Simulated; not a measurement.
Energy profile

The step: CH₆AlNOS ([CH3][NH][Al]([OH])[SH]) → AlHSO ([OH][Al][S]) + CH₅N ([CH3][NH2]) (still joined by a long Al–N bond); bonds formed: N2–H5; bonds broken: S4–H5; bonds weakened to dative contacts: Al1–N2 (atoms numbered as in the saddle structure below).

Al1  (-0.027, -0.345, 1.317)
N2  (-0.580, 0.338, -0.337)
C3  (0.252, 0.288, -1.534)
S4  (0.214, 1.579, 2.123)
H5  (-0.304, 1.386, 0.571)
O6  (0.120, -2.005, 1.580)
H7  (-1.565, 0.301, -0.574)
H8  (1.287, 0.515, -1.261)
H9  (-0.064, 1.034, -2.267)
H10  (0.241, -0.696, -2.014)
H11  (0.426, -2.394, 2.396)
(Å)

Electronic energies by CCSD(T) at an estimated basis limit (MP2 extrapolated from triple and quadruple zeta, plus CCSD(T) − MP2 in triple zeta), on PBE0-D4/def2-TZVP structures; CH6AlNOS, singlet; no counterpoise correction. Program: an electronic-structure code. Basis: def2-TZVPP and def2-QZVPP. Cores are frozen in the correlated methods. Extrapolation: Hartree–Fock as exp(−7.88 √X), correlation as X^−2.97.

Question: Give the profile in eV, counted from the start structure. (An estimate is asked for; the value comes from the calculation.)

Answer: The calculation gives:
```csv
point,eV
start structure,0.000
saddle,1.329
end structure,0.391
"separated: AlHSO (linked as [OH][Al][S]; Al1, S4, O6, H11; singlet) + CH5N (linked as [CH3][NH2]; N2, C3, H5, H7, H8, H9, H10; singlet)",2.079
```

T1 diagnostic: at most 0.016.

For scale, one of the runs: CCSD(T)/def2-TZVPP, 261 basis functions, launched by `dft run in.yaml --threads 8 --pin off --events-out ev --progress --plain --max-ram 19148MiB`. Hardware: 8 CPU threads of an Arm Neoverse V1, shared host. Wall time 89 s; peak host memory 6 GiB.
